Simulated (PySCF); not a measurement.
Method: PBE0/pcSseg-1 in PySCF (dipole) on a GFN2-xTB geometry, gas phase. One conformer each; commonest isotopes, rigid rotors.

Species:
1. `[CH3:1][c:2]1[s:3][cH:4][cH:5][c:6]1/[CH:7]=[CH:8]\[O:9][SiH3:10]` with C5–C6–C7–C8 -1°, C7–C8–O9–Si10 -176°
2. `[CH2:1]=[C:2]1[C:3](=[CH2:4])[C:5]([CH2:6][CH:7]=[O:8])=[C:9]1[SiH3:10]` with C3–C5–C6–C7 -92°, C5–C6–C7–O8 114°
3. `[SiH3:1][CH2:2][O:3][c:4]1[cH:5][cH:6][cH:7][cH:8][c:9]1[SH:10]` with Si1–C2–O3–C4 180°, C2–O3–C4–C5 0°, C8–C9–S10–H 180°

Rotational constants (MHz) and dipole components (D):

| set | A | B | C | μa | μb | μc |
| --- | --- | --- | --- | --- | --- | --- |
| P | 1323 | 911.5 | 588.1 | 1.68 | 0.76 | 1.20 |
| Q | 1563 | 614.1 | 444.4 | 1.61 | 2.22 | 0.00 |
| R | 2344 | 465.6 | 391.2 | 1.58 | 0.98 | 0.06 |

Task: Match each set to its species.

Result: P = 2, Q = 3, R = 1.

- 1 (set R): mass 170.0 u, 10 heavy atoms, longest extent 8.6 Å, near-prolate asymmetric top, Ia, Ib, Ic = 215.6, 1085.5, 1291.9 u·Å².
- 2 (set P): mass 150.1 u, 10 heavy atoms, longest extent 6.9 Å, C1, asymmetric top, Ia, Ib, Ic = 382.0, 554.4, 859.3 u·Å².
- 3 (set Q): mass 170.0 u, 10 heavy atoms, longest extent 8.9 Å, Cs, asymmetric top, Ia, Ib, Ic = 323.3, 823.0, 1137.3 u·Å².

Point groups hold within 0.08 Å; constants that symmetry makes equal can differ a little in the computed geometry, and forbidden dipole components can keep a residue. No structure here is proved a minimum.

Cost: 3 timed runs behind this (PBE0/pcSseg-1 NMR shielding; inputs of 20 atoms) took 62 to 94 s of wall time each, on one thread of Arm Neoverse N1 or Arm Neoverse V1. The hosts were shared, so the times are rough.
